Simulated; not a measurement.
Ir2(CO)8 bridged (Ir2C8O8). The state is a singlet with charge 0. Geometry PBE-D4/def2-SVP, basis def2-TZVP.

```json
{"run": "A", "HOMO (eV)": "-5.99", "LUMO (eV)": "-3.20"}
{"run": "B", "HOMO (eV)": "-6.20", "LUMO (eV)": "-3.12"}
{"run": "C", "HOMO (eV)": "-7.90", "LUMO (eV)": "-1.26"}
{"run": "D", "HOMO (eV)": "-6.99", "LUMO (eV)": "-2.28"}
```

In the def2 sets Ir takes a core potential; there is no spin–orbit coupling. Single mean-field runs in def2-TZVP are fitted with def2-universal-jkfit. Another isomer (singlet) lies 0.24 eV lower at PBE0-D4/def2-TZVP; other spin states weren't run for this one.

Q: The runs used BHLYP, PBE, PBE0, r2SCAN. Estimate which is which.

A: A PBE (0 % exact exchange); B r2SCAN (0 % exact exchange); C BHLYP (50 % exact exchange); D PBE0 (25 % exact exchange). Exact exchange lowers occupied and raises empty levels; among semilocal functionals meta-GGAs tend to open the gap a little, and such runs are hard to tell apart. The gap grows from 2.79 eV (PBE) to 6.64 eV (BHLYP).

Time and hardware: 4 timed runs behind this (inputs of 18 atoms) needed 3.8 to 4.6 s of wall time each, on one NVIDIA H100 GPU, with 2 threads of AMD EPYC 7R13. The hosts and some GPUs were shared, so the times are rough. The program was a development build.
